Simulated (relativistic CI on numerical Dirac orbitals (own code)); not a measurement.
**Calculated levels, Bh⁵⁹⁺**

Computed by Dirac-Coulomb-Breit CI, KLI orbitals optimised for each configuration, QED by a radiative potential, unscaled Slater integrals (own radial code, finite nucleus).

CI space (outside the closed core [Ar] 3d10): 4s2 4p6 4d10 4f2, 4s2 4p6 4d9 4f3, 4s2 4p5 4d10 4f3, 4s2 4p6 4d10 4f 5s, 4s2 4p6 4d10 4f 5p, 4s2 4p6 4d10 5s2, 4s 4p6 4d10 4f3, 4s2 4p6 4d9 4f2 5s, 4s2 4p6 4d10 5s 5p, 4s2 4p6 4d10 4f 5d, 4s2 4p6 4d9 4f 5s2, 4s2 4p6 4d9 4f2 5p, 4s2 4p6 4d10 5s 5d, 4s2 4p6 4d10 5p2, 4s2 4p6 4d10 4f 5f, 4p6 4d10 4f4. Levels of other configurations are missing.

The lowest level is 4s2 4p6 4d10 4f2 3H_4, with 78 % of that term; Hund's rules for 4s2 4p6 4d10 4f2 give 3H with J = 4, in agreement.

```
No.     Configuration  Term   J   E (eV)    %  Next component (%)
  1  4s2 4p6 4d10 4f2    3H   4    0.000   78               19 1G
  2  4s2 4p6 4d10 4f2    3F   2    6.199   65               30 1D
  3  4s2 4p6 4d10 4f2    3P   0   22.535   70               30 1S
  4  4s2 4p6 4d10 4f2    3H   5   34.794  100                    
  5  4s2 4p6 4d10 4f2    1G   4   37.835   43               39 3F
  6  4s2 4p6 4d10 4f2    3F   3   38.368  100                    
  7  4s2 4p6 4d10 4f2    1I   6   45.666   71               29 3H
  8  4s2 4p6 4d10 4f2    3P   2   46.196   51               26 3F
  9  4s2 4p6 4d10 4f2    3P   1   50.804  100                    
 10  4s2 4p6 4d10 4f2    3H   6   73.392   71               29 1I
 11  4s2 4p6 4d10 4f2    3F   4   74.237   59               38 1G
 12  4s2 4p6 4d10 4f2    1D   2   83.219   48               44 3P
 13  4s2 4p6 4d10 4f2    1S   0   99.743   70               30 3P
 14      4d9 4f3(4I°)   5H°   4  366.967   23              22 3G°
 15      4d9 4f3(4I°)   5H°   3  368.383   36              24 3G°
 16      4d9 4f3(4I°)   5G°   2  369.547   65              30 3F°
 17      4d9 4f3(2H°)   3H°   5  370.414   22              20 3I°
 18      4d9 4f3(4I°)   3L°   7  373.098   34              21 3K°
 19      4d9 4f3(4I°)   3K°   6  373.202   25              22 3I°
 20      4d9 4f3(2D°)   3D°   2  374.244   29              18 3P°
 21      4d9 4f3(2D°)   3P°   1  376.690   26              22 5D°
 22      4d9 4f3(2D°)   3G°   4  379.059   27              18 3F°
 23      4d9 4f3(2D°)   3F°   3  381.405   25              23 3D°
 24      4d9 4f3(4G°)   5D°   0  384.397   51              44 3P°
 25      4d9 4f3(2F°)   3F°   3  389.930   23              19 5G°
 26      4d9 4f3(2F°)   3H°   5  390.786   25              17 3I°
 27      4d9 4f3(2F°)   3P°   1  392.064   23              21 5D°
 28      4d9 4f3(2F°)   3D°   2  393.546   22              16 5F°
 29      4d9 4f3(2F°)   3G°   4  394.659   22              19 3H°
 30      4d9 4f3(4I°)   5H°   5  399.419   39              17 5G°
 31      4d9 4f3(2G°)   3F°   4  402.163   21              16 5D°
 32      4d9 4f3(4I°)   5I°   6  402.794   38              22 5H°
 33      4d9 4f3(4I°)   5L°   8  402.994   47              29 3L°
 34      4d9 4f3(4I°)   5G°   3  403.035   22              21 5D°
 35      4d9 4f3(2K°)   3H°   4  403.473   38              33 5G°
 36      4d9 4f3(4I°)   5G°   3  403.608   35              18 3G°
 37      4d9 4f3(4I°)   5K°   7  404.350   41              17 3I°
 38      4d9 4f3(4I°)   3I°   5  406.276   31              24 3G°
 39      4d9 4f3(4F°)   5D°   2  407.440   33              21 5P°
 40      4d9 4f3(2G°)   3F°   3  407.994   31              20 3D°
 41      4d9 4f3(2K°)   3H°   4  408.297   27              22 1G°
 42      4d9 4f3(2K°)   3M°   9  408.542   34              22 3L°
 43      4d9 4f3(4F°)   5G°   5  408.865   30              20 3H°
 44      4d9 4f3(2G°)   3H°   6  408.951   30              26 3K°
 45      4d9 4f3(4F°)   3F°   2  409.603   27              15 5S°
 46      4d9 4f3(2K°)   3H°   5  410.336   26              25 3I°
 47      4d9 4f3(2K°)   3M°  10  410.359   39              28 3N°
 48      4d9 4f3(4I°)   3L°   7  410.363   33              32 3I°
 49      4d9 4f3(2P°)   3F°   4  410.480   25              24 5D°
 50      4d9 4f3(2H°)   3F°   2  411.199   29              27 5G°
 51      4d9 4f3(2K°)   3I°   6  411.538   30              25 3H°
 52      4d9 4f3(2G°)   3I°   7  411.824   40              31 3K°
 53      4d9 4f3(4G°)   3D°   1  412.034   32              32 5D°
 54      4d9 4f3(4D°)   3P°   0  412.208   46              35 5D°
 55      4d9 4f3(2K°)   1I°   6  412.779   25              20 3K°
 56      4d9 4f3(2K°)   3L°   8  412.845   35              35 3K°
 57      4d9 4f3(4F°)   3H°   4  413.282   29              26 3F°
 58      4d9 4f3(4F°)   3G°   3  414.078   22              19 3D°
 59      4d9 4f3(4S°)   3D°   2  415.005   31              21 1D°
 60      4d9 4f3(2G°)   3I°   6  415.372   24              23 5H°
 61      4d9 4f3(2K°)   3H°   5  416.366   29              20 3I°
 62      4d9 4f3(4F°)   3F°   2  417.053   40              19 3D°
 63      4d9 4f3(2K°)   1L°   8  417.605   33              23 3K°
 64      4d9 4f3(2G°)   3D°   1  418.277   49              23 5D°
 65      4d9 4f3(2I°)   3G°   3  418.977   38              14 1F°
 66      4d9 4f3(2D°)   3S°   1  419.302   26              19 5D°
 67      4d9 4f3(2I°)   3H°   4  419.561   28              20 3G°
 68      4d9 4f3(4G°)   5I°   6  419.703   38              28 3I°
 69      4d9 4f3(4G°)   5D°   0  420.229   57              26 3P°
 70      4d9 4f3(4F°)   5F°   4  421.002   19              18 5G°
```

Energies count from the lowest computed level; ° marks odd parity. Percentages are summed over parent terms; the parents shown are those of the largest component, closed shells are left out there.

The mean weight of the leading LS term, summed over parents, in these 70 levels is 39 %, and that of the leading jj configuration (from the same eigenvectors) 97 %, so jj coupling describes them better and the LS labels are nominal.

At this charge energies of transitions that change n are usually good to better than 1 %, and those within a shell (Δn = 0) to a few per cent.

LS names give the leading component of a level, which can be under half, so a name can repeat, a term be missing and a line seem to break the LS rules.

Timing: the run behind this needed 1.9 s on one thread (processor not recorded).
